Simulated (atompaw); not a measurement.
## Pu (Z = 94): PAW (atompaw) pseudisation with PBEsol, scalar-relativistic reference atom.

plutonium (Pu), PAW, made with atompaw 4.2.0.5 (PBEsol, scalar-relativistic). Core [Xe] 4f14 5d10, reference 5f6 6s2 6p6 6d0 7s2 7p0. Waves: 6s (bound); 7s (bound); 6p (bound); 7p (bound, empty); 6d (bound, empty); 6d channel at 1.3 Ry; 5f (bound); 5f channel at 0.55 Ry. Local part: bessel scheme, radius 2.20 bohr. Core correction: smooth core density matched at 1.80 bohr. Augmentation charge: besselshape compensation charge, radius 2.70 bohr; PAW radius 3.00 bohr; waves and projectors: bloechl.

All-electron outer shells of the reference configuration (PBEsol, scalar-relativistic, ld1.x):

```csv
shell,level (eV),outermost node (bohr),outermost maximum (bohr)
5p,-222.92,0.39,0.67
5d,-105.93,0.41,0.76
6s,-49.08,0.75,1.29
6p,-22.41,0.85,1.56
7s,-3.88,1.69,3.47
5f,-2.00,0.42,0.99
6d,-1.34,1.03,2.48
7p,-0.93,2.18,5.11
```

(1) Estimate the cutoffs (Ry, on a coarse ladder) from which the occupation-weighted sum of valence levels, in a spherical-Bessel basis at the reference potential, stays within 10 and 1 mRy of its value at 400 Ry.

(2) Does the potential have ghost states?

(3) Is the overlap operator S = 1 + Σ q|β⟩⟨β| positive definite (Bessel basis up to 400 Ry)?

(4) Which valence shell sets the plane-wave cutoff?

Answers

(1) 25 Ry and 35 Ry.

(2) No extra level below or beside the all-electron valence levels (s, p, d, f tested).

(3) Yes: its lowest eigenvalue is 0.42 (s channel).

(4) 5f: its level needs 30 Ry to come within 1 mRy, against 15 Ry for 6s.

Run time: the atompaw run behind this took 22 s (wall time) on one thread (processor not recorded).
